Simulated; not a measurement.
Reactions of C2H3ClGaN, SMILES `[CH3][Ga]([Cl])[C]#N`.

Isolated molecules relaxed with PBE0-D4/def2-TZVP; ΔE leaves out vibrations. CCSD(T)/CBS adds triple-zeta CCSD(T) − MP2 to the extrapolated MP2 energy (def2 sets, frozen cores). This one scheme is used for every species. DFT in def2-TZVPP. For Ga outer-core shells are correlated without core-valence functions, which leaves a few kJ/mol of doubt a bond. Scalar relativity is left out up to krypton. One conformer a species, not always the lowest. Close contacts that the SMILES don't draw, and that count in the energies: Ga···S 2.62 Å in `S[CH2][GaH2]`; S···Ga 2.67 Å in `[CH3][GaH][CH2]S`.

| reaction | B2PLYP (kJ/mol) | PBE-D4 (kJ/mol) |
| --- | --- | --- |
| `[CH3][Ga]([Cl])[C]#N` + NH₃ → `[CH3][Ga]([NH2])[Cl]` + `C#N` | -2 | -1 |
| `[CH3][Ga]([Cl])[C]#N` + `CCO` → `CCOC#N` + `[CH3][GaH][Cl]` | 107 | 89 |
| `[CH3][Ga]([Cl])[C]#N` + `OC(F)[SiH3]` → `N#COC(F)[SiH3]` + `[CH3][GaH][Cl]` | 137 | 120 |
| `[CH3][Ga]([Cl])[C]#N` + `S[CH2][GaH2]` → `[CH3][GaH][CH2]S` + `N#[C][GaH][Cl]` | 13 | 14 |
| `[CH3][Ga]([Cl])[C]#N` + `CC` → `C[CH2][Ga]([CH3])[Cl]` + `C#N` | 65 | 55 |
| `[CH3][Ga]([Cl])[C]#N` + `FC1(S)CO1` → `CSC1(F)CO1` + `N#[C][GaH][Cl]` | 45 | 42 |

Question: Give the CCSD(T)/CBS values in the same order. (Estimate.)

Answer: Computed: -6, 117, 146, 13, 55, 47 kJ/mol.

Largest T1 diagnostic: 0.014, for `C#N`.

Wall times of runs on species here: PBE0-D4/def2-TZVP vibrational analysis (15 runs), 3.6 s to 3.5 min each. They ran on 2 to 4 threads of various AMD EPYC and Arm Neoverse processors (where recorded), plus one NVIDIA H100 GPU for one of the runs. Some shared hosts and GPUs; development build.
